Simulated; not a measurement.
Reactions of `CCCCCCCO`.

Computed with an electronic-structure code on PBE0-D4/def2-TZVP structures; ΔE is electronic, products minus reactants. CBS: MP2 limit from def2 TZ/QZ plus the TZ coupled-cluster correction, frozen cores. This one scheme is used for every species, atoms too. Functionals use def2-TZVPP. B3LYP here is the variant with VWN-RPA as its local correlation; programs differ in this. Open shells (•) are unrestricted, without spin–orbit coupling. Spin–orbit coupling would lower the free atoms: a little for C, O. One conformer a species, not always the lowest. Close contacts that the SMILES don't draw, and that count in the energies: O···B 1.68 Å in `BCO`.

| reaction | CCSD(T)/CBS(def2) (kcal/mol) |
| --- | --- |
| `CCCCCCCO` + `O=CO` → `CCCCC(=O)O` + `CCCO` | -8.5 |
| `CCCCCCCO` + `CC` → `CCCCCCCCO` + CH₄ | ? |
| `CCCCCCCO` → 7 C• + 16 H• + O• | 2281.6 |
| `CCCCCCCO` + H₂S → `OCCCS` + `CCCC` | 2.0 |
| `CCCCCCCO` + `CCC` → `CCCCCCCCO` + `CC` | ? |
| `CCCCCCCO` + H₂ → `CCCCO` + `CCC` | -14.7 |
| `CCCCCCCO` + `C=CCC` → `C=CCCCCCCCC` + CH₃OH | ? |
| `CCCCCCCO` + `BCO` → `BCOCO` + `CCCCCC` | 0.6 |
| `CCCCCCCO` + H–F → `OCCCF` + `CCCC` | 9.7 |
| `CCCCCCCO` + H₂S → `CCS` + `CCCCCO` | 2.0 |

(1) Fill in the missing values. (Estimate.)

Largest T1 diagnostic: 0.016, for `O=CO`.

Results:

(1) Computed: `CCCCCCCO` + `CC` → `CCCCCCCCO` + CH₄: -0.3 kcal/mol; `CCCCCCCO` + `CCC` → `CCCCCCCCO` + `CC`: +1.9 kcal/mol; `CCCCCCCO` + `C=CCC` → `C=CCCCCCCCC` + CH₃OH: +5.4 kcal/mol.

Wall times of runs on species here (2 to 30 atoms): PBE0-D4/def2-TZVPP single point (23 runs), 0.05 to 12 s each on 2 to 4 threads, plus one NVIDIA H100 GPU for 6 of the runs; PBE0-D4/def2-TZVP vibrational analysis (14 runs), 0.15 s to 3.7 min each on 2 to 4 threads. They ran on various AMD EPYC, Arm Neoverse and Intel Xeon processors (where recorded). Some hosts and some GPUs were shared, so the times are rough. The program was a development build.
